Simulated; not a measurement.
Effect of the nuclear size on neutral moscovium, [Rn] 5f14 6d10 7s2 7p3. All-electron calculation, Dirac Kohn-Sham, exchange-only LDA, spin-unpolarised, spherical densities, finite nucleus; open shells fill j = l - 1/2 first; Fermi nuclear charge, rms radius 6.1 fm. Program: a radial shooting solver on a logarithmic mesh with Libxc functionals. The rms radius is varied about that value; shifts are against it.

rms radius (fm),total energy shift (eV),density at nucleus (e/bohr^3),1s1/2 shift (meV),2s1/2 shift (meV),6s1/2 shift (meV),6p1/2 shift (meV),7s1/2 shift (meV),7p1/2 shift (meV),7p3/2 shift (meV)
5.3773,-822,5.205e+07,-288000,-63700,-343,-53.2,-45.5,-1.94,2.54
5.7557,-394,4.864e+07,-138000,-30500,-164,-25.6,-21.8,-0.933,1.22
6.1036,0,4.587e+07,0.000,0.000,0.000,0.000,0.000,0.000,0.000
6.4332,374,4.353e+07,131000,28900,155,24.3,20.6,0.890,-1.16
7.1046,1140,3.942e+07,397000,87700,471,74.1,62.5,2.72,-3.53

Slopes of the eigenvalues against <r^2> in GHz/fm^2, as finite differences over the two radii next to the reference (eigenvalue slopes, not the field-shift constants of lines): 1s1/2 7860000, 2s1/2 1740000, 6s1/2 9350, 6p1/2 1460, 7s1/2 1240, 7p1/2 53.4, 7p3/2 -69.7.

Run times: 5 timed runs behind this took 0.31 s of wall time each, on one thread (processor not recorded).
